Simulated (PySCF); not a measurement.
Predicted microwave data (PBE0/pcSseg-1 in PySCF (dipole) on a GFN2-xTB geometry, gas phase) for one isomer of C6H10O2SSi:

| Quantity | Value |
| --- | --- |
| Rotational constants | A = 1760, B = 505.8, C = 471.6 MHz |
| Dipole components | \|μa\| = 0.52 D, \|μb\| = 3.05 D, \|μc\| = 1.55 D |
| Inertial defect | -214.71 u·Å² |
| κ | -0.95 |

**Question.** Which candidate fits, each taken in the one conformer that was computed?
A. `[CH3:1][O:2][SiH:3]([O:4][CH3:5])[c:6]1[cH:7][cH:8][cH:9][s:10]1` with C1–O2–Si3–O4 47°, O2–Si3–O4–C5 177°, O2–Si3–C6–C7 -5°
B. `[CH2:1]=[C:2]1[CH2:3][C@H:4]([C:5](=[O:6])[O:7][SiH2:8][CH3:9])[S:10]1` with C3–C4–C5–O6 -6°, C4–C5–O7–Si8 175°, C5–O7–Si8–C9 -178°
C. `[CH3:1][C:2](=[S:3])[CH2:4][C@H:5]1[O:6][CH2:7][C:8](=[O:9])[SiH2:10]1` with C1–C2–C4–C5 -80°, C2–C4–C5–O6 68°, C4–C5–O6–C7 80°, C5–O6–C7–C8 40°, O6–C7–C8–O9 167°, C7–C8–Si10–C5 -7°
D. `[CH3:1][S:2]/[CH:3]=[CH:4]/[C@H:5]1[O:6][CH2:7][SiH2:8][C:9]1=[O:10]` with C1–S2–C3–C4 0°, C3–C4–C5–O6 151°, C4–C5–O6–C7 75°, C5–O6–C7–Si8 38°, O6–C7–Si8–C9 -18°, C7–Si8–C9–O10 180°
E. `[O:1]=[CH:2][O:3][C@@H:4]1[CH2:5][C@@:6]12[CH2:7][C@@H:8]2[S:9][SiH3:10]` with O1–C2–O3–C4 -1°, C2–O3–C4–C5 142°, C7–C8–S9–Si10 -160°

**Answer.** D. It is CS/C=C/[C@H]1OC[SiH2]C1=O, a near-prolate asymmetric top, point group C1. The candidates at the same level (rigid rotor, commonest isotopes):

```
                            SMILES  A (MHz)  B (MHz)  C (MHz)  μa (D)  μb (D)  μc (D)  Δ (u·Å²)  point group                        rotor
       CC(=S)C[C@H]1OCC(=O)[SiH2]1     2229    511.2    448.4    0.84    0.37    0.37    -88.24           C1  near-prolate asymmetric top
                CO[SiH](OC)c1cccs1     1497    733.9    534.4    1.00    0.17    1.46    -80.53           C1               asymmetric top
O=CO[C@@H]1C[C@@]12C[C@@H]2S[SiH3]     1333    724.8    612.3    0.78    0.34    1.74   -251.10           C1               asymmetric top
       C=C1C[C@H](C(=O)O[SiH2]C)S1     2694    468.4    430.7    1.08    0.53    1.64    -93.20           C1  near-prolate asymmetric top
         CS/C=C/[C@H]1OC[SiH2]C1=O     1760    505.8    471.6    0.52    3.05    1.55   -214.71           C1  near-prolate asymmetric top
```

`CO[SiH](OC)c1cccs1` has B 45 % too high; `O=CO[C@@H]1C[C@@]12C[C@@H]2S[SiH3]` has B 43 % too high; `CC(=S)C[C@H]1OCC(=O)[SiH2]1` has A 27 % too high; `C=C1C[C@H](C(=O)O[SiH2]C)S1` has A 53 % too high. No structure here is proved a minimum.

Time and hardware: 5 timed runs behind this (PBE0/pcSseg-1 NMR shielding; inputs of 20 atoms) needed 60 s to 2.3 min of wall time each (median 73 s), on one thread of Arm Neoverse N1 or Arm Neoverse V1. The hosts were shared with other jobs, which can slow a run.
